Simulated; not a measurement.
Results of a calculation; reference values are marked as such.
Species: Fe I. Configuration: [Ar] 3d7 4s1 (not the ground configuration).

Code: a radial shooting solver on a logarithmic mesh with Libxc functionals. Model: scalar-relativistic Kohn-Sham, SCAN, spin-unpolarised, spherical densities, finite nucleus; meta-GGA in the generalised Kohn-Sham scheme; Fermi nuclear charge, rms radius 3.7377 fm.

Energy parts (hartree):
total: -1272.79257
kinetic: 1288.01416
electron-nucleus: -3047.17387
Hartree: 542.42012
exchange-correlation: -56.05298

Orbitals (lengths in bohr, moments of r in powers of bohr; r(90%) holds 90 % of the orbital's charge):
| orbital | occ. | eigenvalue (hartree) | r(90%) |
|---|---|---|---|
| 1s | 2 | -257.9516 | 0.104 |
| 2s | 2 | -30.29778 | 0.413 |
| 2p | 6 | -25.73302 | 0.385 |
| 3s | 2 | -3.41582 | 1.22 |
| 3p | 6 | -2.11838 | 1.34 |
| 4s | 1 | -0.15695 | 4.93 |
| 3d | 7 | -0.13945 | 2.33 |

The highest occupied level is 3d at -3.795 eV. The density falls to 0.001 e/bohr^3 at r = 4.32 bohr. The electron density at the nucleus is 1.519e+04 e/bohr^3 (large components only). Summed over all electrons, <r^2> = 35.62 bohr^2, which gives a Langevin (diamagnetic) susceptibility term of -28.2 x 10^-6 cm^3/mol.

The calculation behind this took 0.13 s on one thread (processor not recorded).
